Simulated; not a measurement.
Computed with an electronic-structure code on PBE0-D4/def2-TZVP structures; ΔE is electronic, products minus reactants. CCSD(T)/CBS is the MP2 limit (def2-TZVPP, def2-QZVPP) plus CCSD(T) − MP2 in def2-TZVPP, frozen cores. Functionals use def2-TZVPP. One conformer a species, not always the lowest.

Reaction (redistribution): `B[SiH2]OC` + `CO[CH2][AlH][CH3]` → `B[CH2][AlH][CH3]` + `CO[SiH2]OC`

CCSD(T)/CBS gives -288.6 kJ/mol.

**Question.** Another level gave -288.6 kJ/mol. Which?
A. RPA@PBE/def2-TZVPP
B. r2SCANh-D4/def2-TZVPP
C. CAM-B3LYP/def2-TZVPP
D. revPBE-D4/def2-TZVPP

**Answer.** B. r2SCANh-D4 -288.6, CAM-B3LYP -284.4, RPA@PBE/def2-TZVPP -276.4, revPBE-D4 -265.9 kJ/mol.

Largest T1 diagnostic among the species: 0.011.

From r2SCAN to r2SCAN0 (25 % exact exchange), in def2-TZVPP and without D4, ΔE moves by −4.0 kJ/mol. At CCSD(T), def2-SVP lies +20.6 kJ/mol from the extrapolated value and def2-TZVPP +3.2 kJ/mol.

CCSD(T)/CBS has its own doubt, a few kJ/mol and more with outer-core shells, so smaller differences from it don't rank the levels.

Wall times of runs on species here: CCSD(T)/def2-TZVPP single point (4 runs), 2.2 to 5.8 min each. They ran on 2 to 4 threads of various AMD EPYC, Arm Neoverse and Intel Xeon processors. Shared hosts; development build.
